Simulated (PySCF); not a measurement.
## $^{19}$F chemical shifts

[PySCF 2.14: structure optimised with GFN2-xTB; GIAO PBE0/pcSseg-1 shieldings; no relativistic terms; gas phase; one computed conformer; fast rotation and ring inversion assumed for equivalent nuclei]

Shieldings were converted by a linear fit to measured shifts: $^{19}$F: δ = 146.13 − 0.903σ +14.6 on sp3 carbon (rms 6.0 ppm, 223 shifts, 7.0 ppm with the 5 outliers that the fit left out vs CFCl3, solution or neat liquid). A few per cent of atoms miss by over 2 rms, more outside the fitted compound classes.

(1) Give the $^{19}$F shifts of `F[C@@H]1C=CCC=C1C(F)(F)F`, `O=S(=O)(Cl)c1sccc1F`, `COC(=O)c1ccc(F)cc1`, `C=C/C(=C/C(=C)F)C(F)(F)F`, `FC(F)=C(F)C#CCCCl`.

(2) Match the shifts 5.9, -111.4, -191.3 ppm to `O=C(O)Cc1cccc(F)c1`, `COc1ccc(C(=O)F)cc1`, `CS(=O)(=O)C[C@H](F)C#N`.

Answers

(1) 
```json
{"compound": "[F:1][C@@H:2]1[CH:3]=[CH:4][CH2:5][CH:6]=[C:7]1[C:8]([F:9])([F:10])[F:11]", "environment": "F9/10/11: fluorine of a CF3 group (×3)", "δ (ppm)": "-68.4"}
{"compound": "[F:1][C@@H:2]1[CH:3]=[CH:4][CH2:5][CH:6]=[C:7]1[C:8]([F:9])([F:10])[F:11]", "environment": "F1: fluorine on an sp3 carbon", "δ (ppm)": "-159.8"}
{"compound": "O=S(=O)(Cl)c1sccc1F", "environment": "aryl fluorine", "δ (ppm)": "-112.1"}
{"compound": "COC(=O)c1ccc(F)cc1", "environment": "aryl fluorine", "δ (ppm)": "-104.1"}
{"compound": "[CH2:1]=[CH:2]/[C:3](=[CH:4]/[C:5](=[CH2:6])[F:7])[C:8]([F:9])([F:10])[F:11]", "environment": "F9/10/11: fluorine of a CF3 group (×3)", "δ (ppm)": "-57.7"}
{"compound": "[CH2:1]=[CH:2]/[C:3](=[CH:4]/[C:5](=[CH2:6])[F:7])[C:8]([F:9])([F:10])[F:11]", "environment": "F7: vinylic fluorine", "δ (ppm)": "-91.1"}
{"compound": "[F:1][C:2]([F:3])=[C:4]([F:5])[C:6]#[C:7][CH2:8][CH2:9][Cl:10]", "environment": "F3: vinylic fluorine", "δ (ppm)": "-86.2"}
{"compound": "[F:1][C:2]([F:3])=[C:4]([F:5])[C:6]#[C:7][CH2:8][CH2:9][Cl:10]", "environment": "F1: vinylic fluorine", "δ (ppm)": "-109.4"}
{"compound": "[F:1][C:2]([F:3])=[C:4]([F:5])[C:6]#[C:7][CH2:8][CH2:9][Cl:10]", "environment": "F5: vinylic fluorine", "δ (ppm)": "-180.0"}
```

(2) 5.9: COc1ccc(C(=O)F)cc1 (fluorine bonded to C); -111.4: O=C(O)Cc1cccc(F)c1 (aryl fluorine); -191.3: CS(=O)(=O)C[C@H](F)C#N (fluorine on an sp3 carbon).

Timing: 8 timed runs behind this (PBE0/pcSseg-1 NMR shielding; inputs of 12 to 18 atoms) took 33 s to 2.2 min of wall time each (median 42 s), on one thread of Arm Neoverse V1 (where recorded). Some hosts were shared with other jobs, which can slow a run.
